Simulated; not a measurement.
Isolated molecules relaxed with PBE0-D4/def2-TZVP; ΔE leaves out vibrations. CCSD(T)/CBS adds triple-zeta CCSD(T) − MP2 to the extrapolated MP2 energy (def2 sets, frozen cores). For Ga outer-core shells are correlated without core-valence functions, which leaves a few kJ/mol of doubt a bond. Scalar relativity is left out up to krypton. One conformer a species, not always the lowest.

Consider the redistribution: `C=C[Si](N)(N)Cl` + `[NH2][Ga]([NH2])[F]` → `C=C[Si](N)(N)F` + `[NH2][Ga]([NH2])[Cl]`.

`C=C[Si](N)(N)Cl`:

```xyz
13

C    -1.711   -0.149    1.547
C    -1.147    0.298    0.429
Si    0.546   -0.144   -0.188
N     0.344   -0.800   -1.743
N     1.698    1.101   -0.341
Cl    1.378   -1.411    1.233
H    -1.196   -0.845    2.202
H    -2.705    0.162    1.856
H    -1.717    0.997   -0.185
H    -0.444   -1.395   -1.941
H     1.151   -1.055   -2.290
H     1.582    1.820   -1.037
H     2.221    1.420    0.457
```

`[NH2][Ga]([NH2])[F]`:

```xyz
8

N    -1.380   -0.244   -0.888
Ga   -0.168    0.247    0.358
N     1.606   -0.088    0.407
F    -0.802    1.180    1.707
H    -2.282    0.203   -0.897
H    -1.102   -0.533   -1.810
H     2.020   -0.818   -0.146
H     2.108    0.053    1.268
```

`C=C[Si](N)(N)F`:

Z-matrix (Å, degrees):
```
Si
C 1 1.853
N 1 1.703 2 118.8
N 1 1.697 2 107.7 3 -121.0
F 1 1.606 2 104.7 3 115.2
C 2 1.331 1 123.6 3 -117.0
H 2 1.090 1 118.5 3 62.2
H 3 1.006 1 120.7 2 77.5
H 3 1.006 1 120.8 2 -72.0
H 4 1.006 1 121.1 2 -34.0
H 4 1.007 1 121.2 2 174.3
H 6 1.087 2 122.3 1 179.2
H 6 1.086 2 121.4 1 -0.7
```

`[NH2][Ga]([NH2])[Cl]`:

```xyz
8

N     1.049    0.644   -1.098
Ga    0.268   -0.068    0.368
N    -1.472   -0.536    0.517
Cl    1.515   -0.385    2.084
H     2.053    0.674   -1.164
H     0.618    0.595   -2.005
H    -2.168   -0.200   -0.127
H    -1.863   -0.723    1.425
```

```json
{"species": "`C=C[Si](N)(N)Cl`", "CCSD/CBS(def2) energy (Eh)": "-938.65367"}
{"species": "`[NH2][Ga]([NH2])[F]`", "CCSD/CBS(def2) energy (Eh)": "-2135.60705"}
{"species": "`C=C[Si](N)(N)F`", "CCSD/CBS(def2) energy (Eh)": "-578.68787"}
{"species": "`[NH2][Ga]([NH2])[Cl]`", "CCSD/CBS(def2) energy (Eh)": "-2495.60493"}
```

(1) Work out ΔE.

Largest T1 diagnostic among the species: 0.013.

Results:

(1) ΔE = (-578.68787) + (-2495.60493) − (-938.65367) − (-2135.60705) = -0.03208 Eh = -84.2 kJ/mol. CCSD(T)/CBS gives -81.5 kJ/mol.

From PBE to PBE0 (25 % exact exchange), in def2-TZVPP and without D4, ΔE moves by −5.9 kJ/mol. In def2-TZVPP, CCSD(T) changes the Hartree–Fock value by +14.9 kJ/mol (the triples alone add +2.7 kJ/mol) and MP2 changes it by +19.3 kJ/mol. The D4 term adds +3.3 kJ/mol with B3LYP and +1.8 kJ/mol with PBE0; it sums over pairs of atoms, weighted by their polarisabilities, and B3LYP, whose exchange is more repulsive, gets the larger term.

B3LYP here is the variant with VWN-RPA as its local correlation; programs differ in this.

Wall times of runs on species here (8 to 13 atoms): PBE0-D4/def2-TZVPP single point (4 runs), 2.3 to 4.3 s each on 2 to 4 threads, plus one NVIDIA H100 GPU for 2 of the runs; PBE0-D4/def2-TZVP relaxation (4 runs), 20 to 32 s each on 2 to 4 threads, plus one NVIDIA H100 GPU for 2 of the runs; CCSD(T)/def2-TZVPP single point (4 runs), 6.5 to 78 s each on 2 to 4 threads, plus one NVIDIA H100 GPU for 2 of the runs; PBE0-D4/def2-TZVP vibrational analysis (2 runs), 90 s to 1.9 min each on 4 threads. They ran on various AMD EPYC, Arm Neoverse and Intel Xeon processors. The hosts and some GPUs were shared with other jobs. The program was a development build.
